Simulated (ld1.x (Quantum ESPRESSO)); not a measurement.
Building the RRKJ potential for Cs (LDA (PZ), scalar-relativistic).

Input for ld1.x (Quantum ESPRESSO) 7.5:

```
&input
   title='Cs', zed=55., rel=1, dft='PZ', iswitch=3,
   config='[Xe] 4f-2 5d1 6s0 6p0',
   nld=4, rlderiv=4.55, eminld=-2.0, emaxld=5.0, deld=0.02
 /
 &inputp
   pseudotype=2, tm=.false., lloc=-1, rcloc=4.20,
   nlcc=.false.,
   file_pseudopw='Cs.UPF', file_wfcaegen='ae.wfc', file_wfcncgen='nc.wfc', file_beta='beta', file_chi='chi'
 /
4
6S  1  0   0.00   0.00  3.35  3.35  0.0
6P  2  1   0.00   0.00  4.05  4.05  0.0
5D  3  2   1.00   0.00  4.20  4.20  0.0
4F  4  3  -2.00   0.05  4.15  4.15  0.0
 &test
   configts(1)='5d1 6s0 6p0'
 /
```

Command:

```bash
ld1.x < Cs.in > Cs.out
```

Output (shortened: banner, matrices, multipoles, cross overlaps and the repeated all-electron block are left out):

```
[... start of the log left out ...]

     s(1S/1S) =  1.000000  <r> =   0.0261  <r2> =    0.0009  r(max) =   0.0169
     s(2S/2S) =  1.000000  <r> =   0.1122  <r2> =    0.0149  r(max) =   0.0947
     s(2P/2P) =  1.000000  <r> =   0.0982  <r2> =    0.0118  r(max) =   0.0765
     s(3S/3S) =  1.000000  <r> =   0.2995  <r2> =    0.1025  r(max) =   0.2739
     s(3P/3P) =  1.000000  <r> =   0.2973  <r2> =    0.1025  r(max) =   0.2672
     s(4S/4S) =  1.000000  <r> =   0.6950  <r2> =    0.5455  r(max) =   0.6409
     s(4P/4P) =  1.000000  <r> =   0.7398  <r2> =    0.6232  r(max) =   0.6738
     s(3D/3D) =  1.000000  <r> =   0.2737  <r2> =    0.0885  r(max) =   0.2215
     s(5S/5S) =  1.000000  <r> =   1.7376  <r2> =    3.4090  r(max) =   1.5375
     s(5P/5P) =  1.000000  <r> =   2.0915  <r2> =    5.0057  r(max) =   1.7863
     s(4D/4D) =  1.000000  <r> =   0.8373  <r2> =    0.8168  r(max) =   0.7172
     s(5D/5D) =  1.000000  <r> =   6.4013  <r2> =   53.8582  r(max) =   3.4648
     s(6S/6S) =  1.000000  <r> =   5.6478  <r2> =   36.6615  r(max) =   4.6189
     s(6P/6P) =  1.000000  <r> =   8.4291  <r2> =   81.5613  r(max) =   6.9773

     ------------------------ End of All-electron run ------------------------

     --------------------- Generating NC pseudopotential ---------------------

      Generating local potential from pseudized AE potential:
      Matching radius rcloc =   4.2000

      Local pseudo, rcloc= 4.232 Estimated cut-off energy=     3.57 Ry
     Message from routine compute phi:
     negative determinant

      ld=   0.440423 f2ae  0.193838 faenor  0.108154
           0        1252        1251   101.25750379210916

 %%%%%%%%%%%%%%%%%%%%%%%%%%%%%%%%%%%%%%%%%%%%%%%%%%%%%%%%%%%%%%%%%%%%%%%%%%%%%%
     Error in routine compute_chi (1):
     n is too large
 %%%%%%%%%%%%%%%%%%%%%%%%%%%%%%%%%%%%%%%%%%%%%%%%%%%%%%%%%%%%%%%%%%%%%%%%%%%%%%

     stopping ...
```

The run stopped because the Bessel-function wave could not be built (negative determinant in compute_phi), and the routine for χ then failed on it.

The run took about 0.13 s on one core of a shared server CPU.
